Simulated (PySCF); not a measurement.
Someone meant to run TPSS/6-31G run with PySCF on H7GeNSSi (SMILES N[SiH2][S][GeH3]), singlet, at a GFN2-xTB geometry.

Input for PySCF:
```python
from pyscf import gto, scf, dft

mol = gto.M(
    atom='''
Si   -1.438401   -0.987269   -0.776589
N    -2.380687   -0.663982    0.620328
S     0.118289    0.488473   -1.191277
Ge    1.204482    0.412841    0.701702
H    -2.285642   -0.871040   -1.947909
H    -0.773768   -2.262759   -0.542871
H    -3.031462    0.105726    0.608781
H    -1.960313   -0.744288    1.533754
H     2.450988    1.226221    0.551004
H     1.569381   -0.995569    1.091552
H     0.397192    0.984893    1.841619
''',
    basis='6-31g',
    charge=0,
    spin=0,
    verbose=4,
)

mf = dft.RKS(mol)
mf.xc = 'tpss,'
mf.kernel()
```

Output, abridged:

```
PySCF version 2.14.0

[INPUT] verbose = 4
[INPUT] num. atoms = 11
[INPUT] num. electrons = 76
[INPUT] charge = 0
[INPUT] spin (= nelec alpha-beta = 2S) = 0
[INPUT] symmetry False subgroup None
[INPUT] Mole.unit = angstrom
[INPUT] Symbol           X                Y                Z      unit          X                Y                Z       unit  Magmom
[INPUT]  1 Si    -1.438401000000  -0.987269000000  -0.776589000000 AA   -2.718183947301  -1.865668021273  -1.467540521350 Bohr   0.0
[INPUT]  2 N     -2.380687000000  -0.663982000000   0.620328000000 AA   -4.498846418312  -1.254744131641   1.172250027399 Bohr   0.0
[INPUT]  3 S      0.118289000000   0.488473000000  -1.191277000000 AA    0.223533813549   0.923080189245  -2.251187268493 Bohr   0.0
[INPUT]  4 Ge     1.204482000000   0.412841000000   0.701702000000 AA    2.276141101968   0.780156422992   1.326024601060 Bohr   0.0
[INPUT]  5 H     -2.285642000000  -0.871040000000  -1.947909000000 AA   -4.319237398803  -1.646027043541  -3.681014525575 Bohr   0.0
[INPUT]  6 H     -0.773768000000  -2.262759000000  -0.542871000000 AA   -1.462209603952  -4.275994795895  -1.025877510969 Bohr   0.0
[INPUT]  7 H     -3.031462000000   0.105726000000   0.608781000000 AA   -5.728632937026   0.199793184246   1.150429359839 Bohr   0.0
[INPUT]  8 H     -1.960313000000  -0.744288000000   1.533754000000 AA   -3.704454688425  -1.406500477800   2.898375002456 Bohr   0.0
[INPUT]  9 H      2.450988000000   1.226221000000   0.551004000000 AA    4.631696054595   2.317221858190   1.041246653540 Bohr   0.0
[INPUT] 10 H      1.569381000000  -0.995569000000   1.091552000000 AA    2.965700275096  -1.881352748107   2.062734330721 Bohr   0.0
[INPUT] 11 H      0.397192000000   0.984893000000   1.841619000000 AA    0.750584098868   1.861178032001   3.480155535795 Bohr   0.0

nuclear repulsion = 437.520670659134
number of shells = 44
number of NR pGTOs = 232
number of NR cGTOs = 76
basis = 6-31g
ecp = {}

******** <class 'pyscf.dft.rks.RKS'> ********
method = RKS
initial guess = minao
damping factor = 0
level_shift factor = 0
DIIS = <class 'pyscf.scf.diis.CDIIS'>
diis_start_cycle = 1
diis_space = 8
diis_damp = 0
SCF conv_tol = 1e-09
SCF conv_tol_grad = None
SCF max_cycles = 50
direct_scf = True
direct_scf_tol = 1e-13
XC library pyscf.dft.libxc version 7.1.2
    S. Lehtola, C. Steigemann, M. J. T. Oliveira, and M. A. L. Marques,  SoftwareX 7, 1–5 (2018)
XC functionals = tpss,
    J. Tao, J. P. Perdew, V. N. Staroverov, and G. E. Scuseria,  Phys. Rev. Lett. 91, 146401 (2003)
    J. P. Perdew, J. Tao, V. N. Staroverov, and G. E. Scuseria,  J. Chem. Phys. 120, 6898 (2004)
radial grids:
    Treutler-Ahlrichs [JCP 102, 346 (1995); DOI:10.1063/1.469408] (M4) radial grids

becke partition: Becke, JCP 88, 2547 (1988); DOI:10.1063/1.454033
pruning grids: <function nwchem_prune>
grids dens level: 3
symmetrized grids: False
atomic radii adjust function: <function treutler_atomic_radii_adjust>
small_rho_cutoff = 0
Set gradient conv threshold to 3.16228e-05
Initial guess from minao.
tot grids = 141264
init E= -2819.71323891811
  HOMO = -0.246120066721746  LUMO = -0.0148574279809579  gap/eV = 6.29298
cycle= 1 E= -2820.02658769534  delta_E= -0.313  |g|= 0.557  |ddm|= 3.11
  HOMO = -0.0963178589781499  LUMO = 0.0126375910914134  gap/eV = 2.96483
cycle= 2 E= -2819.86504630065  delta_E= 0.162  |g|= 0.966  |ddm|= 2.15
  HOMO = -0.181180036011456  LUMO = 0.00755947466298368  gap/eV = 5.13586
cycle= 3 E= -2820.10598359528  delta_E= -0.241  |g|= 0.11  |ddm|= 1.55
  HOMO = -0.182944946015445  LUMO = 0.00526899419121918  gap/eV = 5.12156
cycle= 4 E= -2820.10884608988  delta_E= -0.00286  |g|= 0.054  |ddm|= 0.252
  HOMO = -0.179690920775083  LUMO = 0.00627892868089575  gap/eV = 5.06050
cycle= 5 E= -2820.10974930376  delta_E= -0.000903  |g|= 0.0103  |ddm|= 0.102
  HOMO = -0.181260487325046  LUMO = 0.00553263145606619  gap/eV = 5.08290
cycle= 6 E= -2820.10979199986  delta_E= -4.27e-05  |g|= 0.00249  |ddm|= 0.0236
  HOMO = -0.181083653627967  LUMO = 0.0057280424588404  gap/eV = 5.08341
cycle= 7 E= -2820.10979378668  delta_E= -1.79e-06  |g|= 0.000397  |ddm|= 0.00409
  HOMO = -0.181085861242234  LUMO = 0.00575558371846885  gap/eV = 5.08421
cycle= 8 E= -2820.10979382374  delta_E= -3.71e-08  |g|= 6.57e-05  |ddm|= 0.00063
  HOMO = -0.181087875473277  LUMO = 0.00575763040543853  gap/eV = 5.08433
cycle= 9 E= -2820.10979382492  delta_E= -1.17e-09  |g|= 1.71e-05  |ddm|= 0.000152
  HOMO = -0.181088590585129  LUMO = 0.00575549059913927  gap/eV = 5.08429
cycle= 10 E= -2820.10979382503  delta_E= -1.19e-10  |g|= 3.08e-06  |ddm|= 4.78e-05
  HOMO = -0.181088865030735  LUMO = 0.00575581872316944  gap/eV = 5.08430
Extra cycle  E= -2820.10979382503  delta_E= 1.36e-12  |g|= 4.3e-06  |ddm|= 1.54e-05
converged SCF energy = -2820.10979382503
```

**Question.** What went wrong, and how is it mended?

**Answer.** A comma was put behind the name, which keeps the exchange part alone. The run ends without an error, but with the wrong result: -2820.10979 Eh against -2823.24880 Eh for the correct input (3.14 Eh). Signs: functional in use tpss, in place of tpss. Mend: 'tpss'.
```diff
 mf = dft.RKS(mol)
-mf.xc = 'tpss,'
+mf.xc = 'tpss'
 mf.kernel()
```
